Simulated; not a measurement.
`C[Si](C)(C)CBCl` + `[NH2][Al]([F])[Cl]` → `C[Si](C)(C)[Al]([F])[Cl]` + `NCBCl`  (redistribution)

Program: an electronic-structure code. Geometries: PBE0-D4/def2-TZVP. ΔE: electronic, gas phase. CBS: MP2 limit from def2 TZ/QZ plus the TZ coupled-cluster correction, frozen cores. Functionals use def2-TZVPP. B3LYP here is the variant with VWN-RPA as its local correlation; programs differ in this. HSE06 is defined as in plane-wave codes. One conformer a species, not always the lowest.

| level | ΔE (kJ/mol) | difference from CCSD(T)/CBS |
| --- | --- | --- |
| LDA (SPW92) | 174.4 | -26.3 |
| revPBE-D4 | 175.7 | -25.0 |
| r2SCAN-D4 | 198.8 | -1.9 |
| B97M-V | 199.7 | -1.0 |
| PBE0-D4 | 181.1 | -19.6 |
| B3LYP-D4 | 192.0 | -8.7 |
| r2SCANh-D4 | 199.6 | -1.1 |
| r2SCAN0-D4 | 200.4 | -0.3 |
| HSE06-D4 | 180.7 | -20.0 |
| BHLYP-D4 | 199.0 | -1.7 |
| ωB97X-V | 190.6 | -10.1 |
| ωB97M-V | 201.5 | 0.8 |
| B2PLYP | 196.2 | -4.5 |
| PBE-QIDH | 195.4 | -5.3 |
| PBE | 167.2 | -33.5 |
| revPBE | 163.8 | -36.9 |
| BLYP | 176.1 | -24.6 |
| r2SCAN | 197.3 | -3.4 |
| PBE0 | 176.8 | -23.9 |
| B3LYP | 184.3 | -16.4 |
| r2SCANh | 198.0 | -2.7 |
| r2SCAN0 | 198.7 | -2.0 |
| HSE06 | 176.7 | -24.0 |
| BHLYP | 194.2 | -6.5 |
| CAM-B3LYP | 192.3 | -8.4 |
| LC-ωPBE | 189.6 | -11.1 |
| HF/def2-SVP | 182.1 | -18.6 |
| MP2/def2-SVP | 199.4 | -1.3 |
| CCSD/def2-SVP | 184.5 | -16.2 |
| CCSD(T)/def2-SVP | 183.6 | -17.1 |
| HF/def2-TZVPP | 196.4 | -4.3 |
| MP2/def2-TZVPP | 213.9 | 13.2 |
| SCS-MP2/def2-TZVPP | 207.0 | 6.3 |
| CCSD/def2-TZVPP | 200.0 | -0.7 |
| CCSD(T)/def2-TZVPP | 199.5 | -1.2 |
| HF/def2-QZVPP | 197.7 | -3.0 |
| MP2/def2-QZVPP | 215.0 | 14.3 |
| SCS-MP2/def2-QZVPP | 208.4 | 7.7 |
| MP2/CBS(def2) | 215.1 | 14.4 |
| CCSD/CBS(def2) | 201.2 | 0.5 |
| CCSD(T)/CBS | 200.7 | 0 |

Largest T1 diagnostic among the species: 0.011.

At CCSD(T), def2-SVP lies −17.1 kJ/mol from the extrapolated value and def2-TZVPP −1.2 kJ/mol. The D4 term adds +7.6 kJ/mol with B3LYP and +4.3 kJ/mol with PBE0; it sums over pairs of atoms, weighted by their polarisabilities, and B3LYP, whose exchange is more repulsive, gets the larger term.

CCSD(T)/CBS has its own doubt, a few kJ/mol and more with outer-core shells, so smaller differences from it don't rank the levels.

Wall times of runs on species here (6 to 19 atoms): revPBE-D4/def2-TZVPP single point (4 runs), 1.6 to 4.7 s each on 2 to 3 threads, plus one NVIDIA H100 GPU for 2 of the runs; r2SCAN-D4/def2-TZVPP single point (4 runs), 3.7 to 5.5 s each on 2 to 3 threads, plus one NVIDIA H100 GPU for 2 of the runs; wB97M-V/def2-TZVPP single point (4 runs), 6.5 to 10 s each on 2 to 3 threads, plus one NVIDIA H100 GPU for 2 of the runs; PBE0-D4/def2-TZVP vibrational analysis (3 runs), 56 s to 2.3 min each on 2 threads, plus one NVIDIA H100 GPU for one of the runs. The processor was Arm Neoverse V2 (where recorded). Some hosts and some GPUs were shared with other jobs. The program was a development build.
